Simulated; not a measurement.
Consider the formal loss of a carbene: `O[SiH2]C[SiH2]Cl` → `[CH2]` (triplet) + `O[SiH2][SiH2]Cl`.

Calculated with an electronic-structure code (gas phase, PBE0-D4/def2-TZVP geometries, no zero-point term in ΔE). CBS: MP2 limit from def2 TZ/QZ plus the TZ coupled-cluster correction, frozen cores. This one scheme is used for every species. DFT in def2-TZVPP. B3LYP here is the variant with VWN-RPA as its local correlation; programs differ in this. Triplets are unrestricted, without spin–orbit coupling. One conformer a species, not always the lowest.

`O[SiH2]C[SiH2]Cl`:

Z-matrix (Å, degrees):
```
Si
C 1 1.869
O 1 1.650 2 111.7
H 1 1.482 2 109.5 3 116.2
H 1 1.490 2 109.5 3 -123.0
Si 2 1.858 1 113.5 3 -41.7
H 2 1.095 1 110.4 3 80.7
H 2 1.096 1 108.1 3 -162.5
H 3 0.958 1 118.5 2 -75.0
Cl 6 2.065 2 110.1 1 -169.9
H 6 1.481 2 111.2 1 71.9
H 6 1.482 2 111.3 1 -51.4
```

`[CH2]` (triplet):

```xyz
3

C    -0.253   -0.100   -0.043
H     0.179    0.327   -0.934
H     0.075   -0.227    0.977
```

`O[SiH2][SiH2]Cl`:

```xyz
9

O     1.082    1.156   -1.237
Si    0.980    0.459    0.254
Si   -0.898   -0.951    0.291
Cl   -2.371    0.147   -0.681
H     0.263    1.488   -1.611
H     2.246   -0.284    0.466
H     0.823    1.470    1.338
H    -0.725   -2.214   -0.470
H    -1.399   -1.272    1.652
```

| level | ΔE (kJ/mol) | difference from CCSD(T)/CBS |
| --- | --- | --- |
| PBE-D4 | 493.2 | -9.0 |
| r2SCAN-D4 | 476.5 | -25.7 |
| PBE0-D4 | 490.5 | -11.7 |
| B3LYP-D4 | 488.4 | -13.8 |
| ωB97X-V | 508.7 | 6.5 |
| ωB97M-V | 509.4 | 7.2 |
| B2PLYP | 490.7 | -11.5 |
| PBE | 485.9 | -16.3 |
| PBE0 | 484.2 | -18.0 |
| B3LYP | 477.0 | -25.2 |
| MP2/def2-TZVPP | 512.6 | 10.4 |
| CCSD(T)/def2-TZVPP | 491.4 | -10.8 |
| MP2/def2-QZVPP | 519.0 | 16.8 |
| SCS-MP2/def2-QZVPP | 517.0 | 14.8 |
| HF/CBS(def2) | 355.7 | -146.5 |
| CCSD/CBS(def2) | 491.3 | -10.9 |
| CCSD(T)/CBS | 502.2 | 0 |

Largest T1 diagnostic among the species: 0.011.

The D4 term adds +11.5 kJ/mol with B3LYP and +6.2 kJ/mol with PBE0; it sums over pairs of atoms, weighted by their polarisabilities, and B3LYP, whose exchange is more repulsive, gets the larger term. In def2-TZVPP, CCSD(T) changes the Hartree–Fock value by +136.2 kJ/mol (the triples alone add +10.9 kJ/mol) and MP2 changes it by +157.4 kJ/mol.

CCSD(T)/CBS has its own doubt, a few kJ/mol and more with outer-core shells, so smaller differences from it don't rank the levels.

Wall times of runs on species here (3 to 12 atoms): PBE-D4/def2-TZVPP single point (3 runs), 0.5 to 3.4 s each on 2 to 4 threads; B97M-V/def2-TZVPP single point (2 runs), 1.1 to 6.5 s each on 2 threads; r2SCAN-D4/def2-TZVPP single point (3 runs), 0.91 to 7.5 s each on 2 to 4 threads; wB97M-V/def2-TZVPP single point (3 runs), 1.6 to 17 s each on 2 to 4 threads; PBE0-D4/def2-TZVP relaxation (3 runs), 2.4 to 67 s each on 2 to 4 threads; PBE0-D4/def2-TZVP vibrational analysis (2 runs), 1.9 to 93 s each on 2 threads. They ran on AMD EPYC 7R13 or Arm Neoverse V2 (where recorded). Some hosts were shared, so the times are rough. The program was a development build.
